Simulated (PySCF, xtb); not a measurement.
Ga(OH)3(NH3) (GaH6NO3), SMILES N.[OH][Ga]([OH])[OH] (of its parts, which are bonded in the computed structure), neutral, multiplicity 1. The values are those of a single conformer.

Harmonic wavenumbers (cm⁻¹) from GFN2-xTB run with xtb at its own minimum, in rising order: 96, 99, 105, 162, 163, 190, 227, 259, 266, 337, 432, 432, 489, 547, 547, 602, 633, 635, 1176, 1478, 1478, 3383, 3407, 3409, 3674, 3675, 3681.

**Question.** What does PySCF with PBE-D3(BJ)/def2-SVP give at its own minimum? (Estimate from the structure and the level; the computed values follow.)

**Answer.** 58, 59, 145, 145, 162, 194, 207, 207, 254, 380, 580, 580, 601, 663, 663, 795, 810, 810, 1090, 1563, 1563, 3385, 3527, 3527, 3744, 3744, 3745. Paired by order, the mean absolute difference is 80 cm⁻¹ and the zero-point energies are 45.1 and 47.5 kcal/mol.
